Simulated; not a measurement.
Consider the ligand exchange at a B–C bond: `BCB(C)F` + `O[SiH3]` → `CB(F)O[SiH3]` + `BC`.

Calculated with an electronic-structure code (gas phase, PBE0-D4/def2-TZVP geometries, no zero-point term in ΔE). CCSD(T)/CBS is the MP2 limit (def2-TZVPP, def2-QZVPP) plus CCSD(T) − MP2 in def2-TZVPP, frozen cores. This one scheme is used for every species. Functionals use def2-TZVPP. One conformer a species, not always the lowest.

`BCB(C)F`:

Z-matrix (Å, degrees):
```
C
B 1 1.574
B 1 1.546 2 107.7
H 1 1.098 2 104.8 3 115.6
H 1 1.091 2 109.9 3 -124.1
F 2 1.335 1 117.2 3 100.4
C 2 1.560 1 125.0 3 -80.4
H 3 1.197 1 121.3 2 -103.1
H 3 1.199 1 120.2 2 74.3
H 7 1.091 2 113.5 1 18.4
H 7 1.098 2 108.3 1 -100.6
H 7 1.093 2 111.8 1 142.8
```

`O[SiH3]`:

```xyz
6

O    -1.276    0.003   -0.121
Si    0.371   -0.058   -0.125
H    -1.710    0.306    0.677
H     0.971    1.284    0.108
H     0.755   -0.556   -1.465
H     0.889   -0.979    0.925
```

`CB(F)O[SiH3]`:

Z-matrix (Å, degrees):
```
C
B 1 1.559
H 1 1.089 2 112.7
H 1 1.094 2 110.2 3 -121.7
H 1 1.094 2 110.2 3 121.7
F 2 1.342 1 119.1 3 179.7
O 2 1.351 1 123.2 3 -0.3
Si 7 1.659 2 131.9 1 180.0
H 8 1.483 7 110.2 2 -61.0
H 8 1.484 7 110.2 2 60.6
H 8 1.481 7 106.4 2 179.8
```

`BC`:

Z-matrix (Å, degrees):
```
C
B 1 1.548
H 1 1.091 2 115.2
H 1 1.105 2 103.3 3 -114.8
H 1 1.091 2 115.2 3 130.4
H 2 1.199 1 120.9 3 -157.0
H 2 1.199 1 120.9 3 26.7
```

| level | ΔE (kcal/mol) | difference from CCSD(T)/CBS |
| --- | --- | --- |
| ωB97M-V | -30.0 | -0.1 |
| r2SCAN | -29.9 | 0.0 |
| HF/def2-TZVPP | -35.0 | -5.1 |
| SCS-MP2/def2-TZVPP | -30.7 | -0.8 |
| CCSD(T)/def2-TZVPP | -30.2 | -0.3 |
| HF/def2-QZVPP | -35.1 | -5.2 |
| SCS-MP2/def2-QZVPP | -30.6 | -0.7 |
| HF/CBS(def2) | -35.1 | -5.2 |
| MP2/CBS(def2) | -29.5 | 0.4 |
| CCSD/CBS(def2) | -30.5 | -0.6 |
| CCSD(T)/CBS | -29.9 | 0 |

Largest T1 diagnostic among the species: 0.012.

In def2-TZVPP, CCSD(T) changes the Hartree–Fock value by +4.8 kcal/mol (the triples alone add +0.6 kcal/mol) and MP2 changes it by +5.2 kcal/mol. From PBE to PBE0 (25 % exact exchange), in def2-TZVPP and without D4, ΔE moves by −1.1 kcal/mol.

CCSD(T)/CBS has its own doubt, a few kJ/mol and more with outer-core shells, so smaller differences from it don't rank the levels.

Wall-clock times of runs on species here (6 to 12 atoms): PBE0-D4/def2-TZVPP single point (4 runs), 1 to 2.8 s each; B97M-V/def2-TZVPP single point (3 runs), 3.1 to 9.5 s each; wB97M-V/def2-TZVPP single point (4 runs), 3.8 to 11 s each; MP2/def2-QZVPP single point (3 runs), 4.3 to 23 s each; PBE0-D4/def2-TZVP vibrational analysis (3 runs), 22 s to 2 min each; CCSD(T)/def2-TZVPP single point (4 runs), 5.5 s to 2.6 min each. They ran on 2 to 4 threads of Arm Neoverse V1 (where recorded). Some hosts were shared with other jobs. The program was a development build.
